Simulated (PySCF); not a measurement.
Isomers of C6H11N3OSi, one GFN2-xTB conformer each. Single-point energies are computed at PBE0/pcSseg-1 (PySCF, gas phase, no added dispersion term), electronic only.

| SMILES | GFN2-xTB relative energy (kJ/mol) |
| --- | --- |
| CC(=O)c1cnnn1[SiH](C)C | 46.9 |
| Cc1nnc(C=O)n1[SiH](C)C | 0.0 |
| CC(=O)c1cnn([SiH](C)C)n1 | 54.0 |
| CC(=O)c1cn([SiH](C)C)nn1 | 60.9 |
| Cc1nn([SiH](C)C)nc1C=O | 63.0 |
| CCCn1nc([SiH3])c(C=O)n1 | 79.3 |

Conformers: `[CH3:1][C:2](=[O:3])[c:4]1[cH:5][n:6][n:7][n:8]1[SiH:9]([CH3:10])[CH3:11]` with C1–C2–C4–C5 -1°, N7–N8–Si9–C10 6°; `[CH3:1][c:2]1[n:3][n:4][c:5]([CH:6]=[O:7])[n:8]1[SiH:9]([CH3:10])[CH3:11]` with N4–C5–C6–O7 180°, C5–N8–Si9–C10 -67°; `[CH3:1][C:2](=[O:3])[c:4]1[cH:5][n:6][n:7]([SiH:8]([CH3:9])[CH3:10])[n:11]1` with C1–C2–C4–C5 180°, N6–N7–Si8–C9 -60°; `[CH3:1][C:2](=[O:3])[c:4]1[cH:5][n:6]([SiH:7]([CH3:8])[CH3:9])[n:10][n:11]1` with C1–C2–C4–C5 180°, C5–N6–Si7–C8 120°; `[CH3:1][c:2]1[n:3][n:4]([SiH:5]([CH3:6])[CH3:7])[n:8][c:9]1[CH:10]=[O:11]` with N3–N4–Si5–C6 60°, N8–C9–C10–O11 180°; `[CH3:1][CH2:2][CH2:3][n:4]1[n:5][c:6]([SiH3:7])[c:8]([CH:9]=[O:10])[n:11]1` with C1–C2–C3–N4 -67°, C2–C3–N4–N5 103°, C6–C8–C9–O10 0°.

Task: What does PBE0/pcSseg-1 give for the same structures?

Result: 
| SMILES | PBE0/pcSseg-1 E (Eh) | PBE0/pcSseg-1 (kJ/mol) | GFN2-xTB (kJ/mol) | point group |
| --- | --- | --- | --- | --- |
| Cc1nnc(C=O)n1[SiH](C)C | -763.53389 | 0.0 | 0.0 | Cs |
| CC(=O)c1cnn([SiH](C)C)n1 | -763.52242 | 30.1 | 54.0 | Cs |
| Cc1nn([SiH](C)C)nc1C=O | -763.51947 | 37.9 | 63.0 | Cs |
| CC(=O)c1cn([SiH](C)C)nn1 | -763.51807 | 41.5 | 60.9 | Cs |
| CC(=O)c1cnnn1[SiH](C)C | -763.51502 | 49.5 | 46.9 | C1 |
| CCCn1nc([SiH3])c(C=O)n1 | -763.46636 | 177.3 | 79.3 | C1 |

Both levels put the same isomer lowest; measured from each level's own lowest isomer, the values differ by up to 98.0 kJ/mol (CCCn1nc([SiH3])c(C=O)n1: 79.3 against 177.3). Neighbours about 10 kJ/mol apart or less (CC(=O)c1cnn([SiH](C)C)n1 and Cc1nn([SiH](C)C)nc1C=O; Cc1nn([SiH](C)C)nc1C=O and CC(=O)c1cn([SiH](C)C)nn1; CC(=O)c1cn([SiH](C)C)nn1 and CC(=O)c1cnnn1[SiH](C)C) can change places with a better method, another conformer or zero-point energy.

Task: Which frontier levels, dipoles and rotational constants go with these structures?

Result: 
```csv
SMILES,"HOMO (eV, PBE0/pcSseg-1)",LUMO (eV),dipole (D),"A, B, C (MHz)"
Cc1nnc(C=O)n1[SiH](C)C,-7.58,-2.15,3.86,"1322, 902.0, 663.8"
CC(=O)c1cnn([SiH](C)C)n1,-7.44,-1.39,4.25,"2298, 477.4, 455.0"
Cc1nn([SiH](C)C)nc1C=O,-7.53,-1.55,4.05,"2089, 512.4, 476.6"
CC(=O)c1cn([SiH](C)C)nn1,-7.30,-1.18,4.47,"2466, 455.6, 441.5"
CC(=O)c1cnnn1[SiH](C)C,-7.80,-2.02,2.97,"1346, 893.9, 590.1"
CCCn1nc([SiH3])c(C=O)n1,-7.83,-1.86,3.80,"1820, 572.2, 490.0"
```

Task: As an exercise, what shares would exp(−E/RT) give at 1000 K from these electronic energies alone (no entropy, no degeneracies)?

Result: RT = 8.314 kJ/mol: Cc1nnc(C=O)n1[SiH](C)C 95.5 %, CC(=O)c1cnn([SiH](C)C)n1 2.6 %, Cc1nn([SiH](C)C)nc1C=O 1.0 %, CC(=O)c1cn([SiH](C)C)nn1 0.6 %, CC(=O)c1cnnn1[SiH](C)C 0.2 %, CCCn1nc([SiH3])c(C=O)n1 under 0.1 %.

Timing: 6 timed runs behind this (PBE0/pcSseg-1 NMR shielding; inputs of 22 atoms) took 50 s to 3.1 min of wall time each (median 66 s), on one thread of Arm Neoverse V2 (where recorded). Some hosts were shared with other jobs, which can slow a run.
